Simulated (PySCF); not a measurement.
N$_{2}$O, charge -1, doublet, at a GFN2-xTB geometry (a state made from the parent by changing its charge; the spin is typed, not shown lowest).

Input for PySCF:
```python
from pyscf import gto, scf, dft

mol = gto.Mole()
mol.atom = '''
    N    -1.180458    0.149650   -0.080204
    N    -0.088954   -0.306126    0.078258
    O     1.110735    0.136916    0.001703
'''
mol.basis = 'def2-svpd'
mol.charge = -1
mol.spin = 1
mol.verbose = 4
mol.build()

mf = dft.UKS(mol)
mf.xc = 'wb97x'
mf = mf.density_fit(auxbasis='def2-universal-jkfit')
mf.kernel()
```

**Question.** What does this run give for the <S^2>, Mulliken (on the basis functions themselves) charges in atom order, HOMO energy?

**Answer.** 
The <S^2> is 0.756 and the Mulliken (on the basis functions themselves) charges in atom order comes out as N1 -0.21, N2 -0.11, O3 -0.68. The HOMO energy is -1.23 eV.

These values belong to the state on which the SCF converged, which isn't shown to be the lowest.
